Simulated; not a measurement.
Values are calculated unless marked as measured or tabulated.
Ionisation ladder of mercury, from Hg I to Hg XXII. Each ion is in the ground configuration listed by NIST, and IE = E(next ion) - E(this ion). Code: a radial shooting solver on a logarithmic mesh with Libxc functionals. Model: scalar-relativistic Kohn-Sham, PBEsol, spin-polarised, spherical densities, finite nucleus; open shells are filled with parallel spins first (spin-orbit coupling, left out, can overturn this in heavy ions); Fermi nuclear charge, rms radius 5.4648 fm.

| species | configuration | E (hartree) | IE, Delta-SCF (eV) | IE, NIST (eV) | kind | error (eV) |
|---|---|---|---|---|---|---|
| Hg I | [Hg] | -19612.6159 | 10.508 | 10.438 | exp. | +0.070 |
| Hg II | [Xe] 4f14 5d10 6s1 | -19612.2298 | 19.220 | 18.757 | exp. | +0.463 |
| Hg III | [Xe] 4f14 5d10 | -19611.5234 | 35.380 | 34.49 | exp. | +0.890 |
| Hg IV | [Xe] 4f14 5d9 | -19610.2232 | 49.201 | 48.6 | exp. | +0.651 |
| Hg V | [Xe] 4f14 5d8 | -19608.4151 | 63.897 | 61.2 | exp. | +2.697 |
| Hg VI | [Xe] 4f14 5d7 | -19606.0670 | 79.324 | 76.6 | exp. | +2.724 |
| Hg VII | [Xe] 4f14 5d6 | -19603.1518 | 95.356 | 93 | exp. | +2.356 |
| Hg VIII | [Xe] 4f14 5d5 | -19599.6476 | 117.25 | 114 | theory | +3.3 |
| Hg IX | [Xe] 4f14 5d4 | -19595.3389 | 135.14 | 134 | theory | +1.1 |
| Hg X | [Xe] 4f14 5d3 | -19590.3726 | 153.54 | 153 | theory | +0.5 |
| Hg XI | [Xe] 4f14 5d2 | -19584.7302 | 172.38 | 173 | theory | -0.6 |
| Hg XII | [Xe] 4f14 5d1 | -19578.3955 | 191.59 | 193 | semi-emp. | -1.1 |
| Hg XIII | [Xe] 4f14 | -19571.3549 | 282.30 | 277 | semi-emp. | +5.4 |
| Hg XIV | [Kr] 4d10 4f14 5s2 5p5 | -19560.9804 | 305.03 | 307 | theory | -2.0 |
| Hg XV | [Kr] 4d10 4f14 5s2 5p4 | -19549.7706 | 327.80 | 332 | theory | -4.2 |
| Hg XVI | [Kr] 4d10 4f14 5s2 5p3 | -19537.7241 | 356.67 | 357 | theory | -0.3 |
| Hg XVII | [Kr] 4d10 4f14 5s2 5p2 | -19524.6166 | 380.59 | 402 | theory | -21.4 |
| Hg XVIII | [Kr] 4d10 4f14 5s2 5p1 | -19510.6301 | 404.49 | 429 | theory | -24.5 |
| Hg XIX | [Kr] 4d10 4f14 5s2 | -19495.7652 | 508.69 | 477 | theory | +31.7 |
| Hg XX | [Kr] 4d10 4f13 5s2 | -19477.0712 | 524.63 | 530 | theory | -5.4 |
| Hg XXI | [Kr] 4d10 4f13 5s1 | -19457.7916 | 554.52 | 560 | theory | -5.5 |
| Hg XXII | [Kr] 4d10 4f13 | -19437.4132 | 618.99 | 590 | theory | +29.0 |

Reference values: NIST Atomic Spectra Database (exp. = measured, semi-emp. = semi-empirical, theory = theoretical value adopted there). Errors are taken from the NIST values before rounding. The ionisation energy per charge of the ion left behind rises most, in proportion, at Hg XIII ([Xe] 4f14), from 15.965 to 21.716 eV. Against the entries that are not theoretical the mean signed error is +2.1 % and the largest +4.4 %. Open shells are spherical and high-spin; term and fine-structure splittings are not resolved. Spin-orbit splitting is averaged out at the scalar-relativistic level.

Time and hardware: 23 timed runs behind this took 0.26 to 0.37 s of wall time each (median 0.33 s), on one thread (processor not recorded).
